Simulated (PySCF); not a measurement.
Isomers of CH4B2O. Isolated molecules, 0 K electronic values unless said otherwise. One relaxed conformer stands for each flexible species; it need not be the lowest. Strings in code marks are SMILES.

Quantity: vertical ionisation energy (energy after one electron is removed minus that of the parent at the parent's geometry), in eV.

A: `BB1CO1`
B: `BCB=O`
C: `OC1BB1`
D: `C=BBO`
E: `BOB=C`
F: `BBC=O`

Q: Rank these by vertical ionisation energy (energy after one electron is removed minus that of the parent at the parent's geometry) (lowest first), as B3LYP/6-31G* // B3LYP-D3(BJ)/def2-TZVP (PySCF) gives it.

A: E (8.20 eV), D (8.89 eV), C (8.96 eV), F (9.41 eV), A (10.14 eV), B (11.78 eV)
